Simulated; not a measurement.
Values are calculated unless marked as measured or tabulated.
Excited configurations of No+: one electron is placed in a higher orbital outside [Rn] 5f14. The ground configuration is [Rn] 5f14 7s1. Level of theory: non-relativistic Kohn-Sham, r2SCAN, spin-unpolarised, spherical densities, point nucleus; meta-GGA in the generalised Kohn-Sham scheme; relativity is left out, which matters for an element this heavy (a radial shooting solver on a logarithmic mesh with Libxc functionals). Excitation = E - E(ground); binding = E(ion) - E, where the ion is the core of charge +2; n* = 2/sqrt(2 binding) in atomic units, and the quantum defect is n - n*.

outer orbital  excitation (eV)  binding (eV)     n*  eigenvalue (eV)  <r> (bohr)
6d                       0.716         9.292  2.420           -5.687       2.975
6f                       6.697         3.311  4.054           -2.336       9.112
7p                       2.567         7.441  2.704           -5.717       5.158
7d                       5.541         4.467  3.491           -3.312       7.822
7f                       7.808         2.200  4.974           -1.668       15.69

The Delta-SCF ionisation energy is 10.008 eV (NIST Atomic Spectra Database: 12.93 eV, theoretical). Self-interaction in the functional shifts the binding energies and quantum defects, so they are the method's values and not measured ones. Relativity is left out here, which matters for elements this heavy. Spin polarisation and multiplet splitting are left out, so open shells lie too high by an amount that depends on their filling.

Beside tabulated values, note that spin-unpolarised runs miss the spin-polarisation part of the exchange energy of open shells.

Time and hardware: 7 timed runs behind this needed 0.14 to 0.19 s of wall time each (median 0.16 s), on one thread (processor not recorded).
